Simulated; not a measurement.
`C[B-]([OH2+])(Cl)Cl`. Total charge 0; spin multiplicity 1. Geometry: relaxed with PBE0-D4/def2-TZVP. It is one conformer, not always the lowest.

```xyz
10

C     0.788    0.624   -0.829
B    -0.435   -0.123   -0.188
O    -0.029   -0.491    1.399
Cl   -1.951    0.887    0.061
Cl   -0.790   -1.799   -0.857
H     0.562    0.881   -1.867
H     1.686    0.001   -0.833
H     1.014    1.555   -0.302
H    -0.722   -0.082    1.942
H    -0.124   -1.453    1.473
```

What is the dipole moment at ωB97M-V/def2-TZVPP? (Estimate.)

Computed: 3.89 D, with components (1.29, -0.68, 3.61) D in this frame, pointing from negative to positive charge.

And with PBE, r2SCAN, B3LYP? (Best estimate.)

The program gave: PBE 3.77 D, r2SCAN 3.90 D, B3LYP 3.85 D.

Give the Mulliken charges with ωB97M-V, r2SCAN, PBE in def2-TZVPP. (Estimate.)

Computed: 
```json
{"atom": "C1", "ωB97M-V": "-0.33", "r2SCAN": "-0.24", "PBE": "-0.33"}
{"atom": "B2", "ωB97M-V": "0.02", "r2SCAN": "0.18", "PBE": "0.09"}
{"atom": "O3", "ωB97M-V": "-0.05", "r2SCAN": "-0.09", "PBE": "-0.04"}
{"atom": "Cl4", "ωB97M-V": "-0.20", "r2SCAN": "-0.24", "PBE": "-0.22"}
{"atom": "Cl5", "ωB97M-V": "-0.20", "r2SCAN": "-0.24", "PBE": "-0.22"}
{"atom": "H6", "ωB97M-V": "0.12", "r2SCAN": "0.07", "PBE": "0.11"}
{"atom": "H7", "ωB97M-V": "0.11", "r2SCAN": "0.06", "PBE": "0.10"}
{"atom": "H8", "ωB97M-V": "0.11", "r2SCAN": "0.06", "PBE": "0.10"}
{"atom": "H9", "ωB97M-V": "0.21", "r2SCAN": "0.23", "PBE": "0.20"}
{"atom": "H10", "ωB97M-V": "0.21", "r2SCAN": "0.23", "PBE": "0.20"}
```

B3LYP here is the variant with VWN-RPA as its local correlation; programs differ in this.

Wall times of runs on this molecule (10 atoms): PBE0-D4/def2-TZVPP single point, 8 s on 2 threads; B97M-V/def2-TZVPP single point, 19 s on 2 threads; PBE0-D4/def2-TZVP relaxation, 20 s on one NVIDIA H100 GPU, with 2 threads; wB97M-V/def2-TZVPP single point, 24 s on 2 threads; PBE0-D4/def2-TZVP vibrational analysis, 65 s on one NVIDIA H100 GPU, with 2 threads. The processor was AMD EPYC 7R13. The hosts and some GPUs were shared with other jobs. The program was a development build.
